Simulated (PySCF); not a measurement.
Relativistic effects on the NMR shieldings of `[H][In]([H])[O]CC`, C$_{2}$H$_{7}$InO

Geometry (Å), atoms numbered from 1 in this order:
```xyz
11

In    1.096    1.603   -0.987
H     2.680    2.209   -1.240
H    -0.461    2.116   -1.505
O     1.253   -0.031    0.165
C     0.300   -0.917    0.652
C    -1.139   -0.600    0.295
H     0.537   -1.939    0.289
H     0.387   -0.969    1.757
H    -1.823   -1.351    0.722
H    -1.441    0.387    0.682
H    -1.292   -0.594   -0.798
```

Calculated values (PySCF 2.14.0): GIAO shieldings, PBE0/pcSseg-1 (x2c-TZVPall-2c with s functions decontracted on In), no solvent, Gaussian nuclear model, structure from PBE0-D3(BJ)/def2-SVP.

Equivalent atoms are averaged.

Isotropic shieldings, scalar-relativistic X2C:
```csv
atoms,σ (ppm)
In1,2820
O4,150.1
C5,115.9
C6,156.5
H2/H3,25.32
H7/H8,26.94
H9/H10/H11,29.89
```

Question: Give the shieldings of the two-component calculation and the changes.

Answer: 
```json
{"atoms": "In1", "place against the nearest atom past Zn": "itself", "spin change": "+812", "σ, full (ppm)": "3632"}
{"atoms": "O4", "place against the nearest atom past Zn": "bonded", "spin change": "+1.1", "σ, full (ppm)": "151.2"}
{"atoms": "C5", "place against the nearest atom past Zn": "2 bonds away", "spin change": "+0.8", "σ, full (ppm)": "116.8"}
{"atoms": "C6", "place against the nearest atom past Zn": "3 bonds away", "spin change": "+0.4", "σ, full (ppm)": "156.9"}
{"atoms": "H2/H3", "place against the nearest atom past Zn": "bonded", "spin change": "-3.82", "σ, full (ppm)": "21.51"}
{"atoms": "H7/H8", "place against the nearest atom past Zn": "3 bonds away", "spin change": "-0.18", "σ, full (ppm)": "26.76"}
{"atoms": "H9/H10/H11", "place against the nearest atom past Zn": "4 bonds away", "spin change": "+0.02", "σ, full (ppm)": "29.91"}
```

Spin change: spin–orbit X2C less spin-free X2C; at a heavy nucleus it also holds the spin-dependent field terms, which shield all compounds of the element alike (a few ppm at F already). Among H and C the largest spin change is at H2/H3 (bonded): deshielded by 3.82 ppm, so its chemical shift rises against a spin-free estimate.

Question: How much does spin–orbit coupling lower the total energy, and what happens to the HOMO–LUMO gap?

Answer: With screened-nuclear spin–orbit coupling the energy falls by 19.7 eV, nearly all of it in the cores of the heavy atoms; the gap stays at 5.69 eV.

Cost: of two timed runs behind this (inputs of 11 atoms), the shorter needed 16 s of wall time and the longer 42 s, on one thread of AMD EPYC 9B45. The hosts were shared with other jobs.
